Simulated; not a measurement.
The numbers below are computed, except where a source is named.
All-electron atom: U12+ in [Hg]. Code: a radial shooting solver on a logarithmic mesh with Libxc functionals. Model: Dirac Kohn-Sham, exchange-only PBE, spin-unpolarised, spherical densities, finite nucleus; Fermi nuclear charge, rms radius 5.8571 fm.

Spin-orbit splittings of the eigenvalues, e(l+1/2) - e(l-1/2), with zeta = 2 splitting/(2l+1) and mean radii in bohr:

shell,occ.,splitting (eV),zeta (eV),<r> j=l-1/2,<r> j=l+1/2
2p,6,3827,2551,0.04577,0.05599
3p,6,881.8,587.8,0.1382,0.1566
3d,10,179.0,71.59,0.1351,0.1405
4p,6,230.2,153.5,0.3182,0.3546
4d,10,42.40,16.96,0.3513,0.3622
4f,14,11.07,3.163,0.3512,0.3565
5p,6,55.80,37.20,0.6886,0.7627
5d,10,8.705,3.482,0.8394,0.8628

Timing: the calculation behind this took 0.17 s of wall time on one thread (processor not recorded).
